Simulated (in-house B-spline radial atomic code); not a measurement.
Whole-atom quantities along the 109-electron series, configuration [Rn] 5f14 6d7 7s2. Breit and QED terms are first order and not part of the total energy; the density at the nucleus is averaged over the nuclear charge. Computed with a radial B-spline atomic code at the basis-set limit: Dirac-Hartree-Fock, average of the configuration, finite nuclei.

For ions that NIST doesn't list, the configuration is carried over from the isoelectronic series.

```
 ion    Z  E/Z² (Eh)  Σ<r²> (bohr²)  n(0)/Z³ (bohr⁻³)  Lamb diamagnetic shielding (ppm)  repulsion over attraction  Breit energy (eV)  vacuum polarisation (eV)  Dirac less non-relativistic energy (Eh)
  Mt  109    -3.6971          82.14             17.26                           19539.1                    0.12668            1884.44                   -646.73                                  -5541.4
 Ds+  110     -3.722         70.993             18.26                           19933.3                    0.12546            1953.83                   -690.76                                 -5811.58
Rg2+  111    -3.7472         63.369            19.423                           20338.9                    0.12417            2025.74                   -738.62                                 -6095.01
Cn3+  112    -3.7728         57.591            20.614                           20754.5                    0.12284            2100.11                   -789.74                                 -6390.97
Fl5+  114          ?              ?                 ?                                 ?                          ?                  ?                         ?                                        ?
Mc6+  115          ?              ?                 ?                                 ?                          ?                  ?                         ?                                        ?
Lv7+  116    -3.8789         42.933            26.442                           22544.4                    0.11715            2425.39                  -1037.17                                 -7719.82
Ts8+  117    -3.9065         40.408             28.22                           23028.5                    0.11565            2514.38                  -1111.81                                 -8092.22
Og9+  118    -3.9346         38.158             30.14                           23529.2                    0.11412            2606.77                  -1192.45                                 -8482.32
```

(1) Fill in the row of Fl5+.

(2) Fill in the row of Mc6+.

(3) With what power of Z does the column «Dirac less non-relativistic energy (Eh)» change over this range?

Results:

(1) E/Z² (Eh): -3.825; Σ<r²> (bohr²): 49.093; n(0)/Z³ (bohr⁻³): 23.291; Lamb diamagnetic shielding (ppm): 21622.1; repulsion over attraction: 0.12006; Breit energy (eV): 2256.91; vacuum polarisation (eV): -904.07; Dirac less non-relativistic energy (Eh): -7024.86.

(2) E/Z² (Eh): -3.8517; Σ<r²> (bohr²): 45.798; n(0)/Z³ (bohr⁻³): 24.846; Lamb diamagnetic shielding (ppm): 22076.7; repulsion over attraction: 0.11862; Breit energy (eV): 2339.67; vacuum polarisation (eV): -968.38; Dirac less non-relativistic energy (Eh): -7364.76.

(3) A fit of the logarithm of its size against log Z from Z = 109 to 118 has slope 5.36. An unscreened hydrogenic electron would give 4 at low Z; screening makes the apparent power larger near the neutral end, and relativity raises it again at high Z.

Timing: 18 timed runs behind this took 0.11 to 2.5 s of wall time each (median 0.99 s), on one thread (processor not recorded).
